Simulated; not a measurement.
The mean radii <r> (bohr) of the occupied orbitals of an atom or ion are listed with their occupations. Method: Dirac Kohn-Sham, PBE, spin-unpolarised, spherical densities, point nucleus; computed with a radial shooting solver on a logarithmic mesh with Libxc functionals.

| orbital | occ. | <r> |
|---|---|---|
| 1s1/2 | 2 | 0.01177 |
| 2s1/2 | 2 | 0.04853 |
| 2p1/2 | 2 | 0.03875 |
| 2p3/2 | 4 | 0.05031 |
| 3s1/2 | 2 | 0.1271 |
| 3p1/2 | 2 | 0.1188 |
| 3p3/2 | 4 | 0.1395 |
| 3d3/2 | 4 | 0.1196 |
| 3d5/2 | 6 | 0.1255 |
| 4s1/2 | 2 | 0.2741 |
| 4p1/2 | 2 | 0.2712 |
| 4p3/2 | 4 | 0.3103 |
| 4d3/2 | 4 | 0.3037 |
| 4d5/2 | 6 | 0.3148 |
| 4f5/2 | 6 | 0.2971 |
| 4f7/2 | 8 | 0.3024 |
| 5s1/2 | 2 | 0.5559 |
| 5p1/2 | 2 | 0.5725 |
| 5p3/2 | 4 | 0.6547 |
| 5d3/2 | 4 | 0.7142 |
| 5d5/2 | 6 | 0.7422 |
| 6s1/2 | 2 | 1.230 |
| 6p1/2 | 2 | 1.375 |
| 6p3/2 | 4 | 1.676 |
| 5f5/2 | 5.57143 | 1.070 |
| 5f7/2 | 7.42857 | 1.120 |
| 7s1/2 | 2 | 3.802 |

Name the element and its charge. Open shells, if any, are shared by 2j + 1.

Answer. Z = 101, mendelevium, charge 0: Md in [Rn] 5f13 7s2. The 1s radius gives Z: for a bare nucleus <r> = (2 gamma + 1)/(2Z) with gamma = sqrt(1 - (Z/c)^2), 0.01164 bohr for Z = 101, and screening makes it slightly larger (0.01177 here). The occupations add up to 101, and the charge is Z minus that.

The run behind this took 0.27 s (wall time) on one thread (processor not recorded).
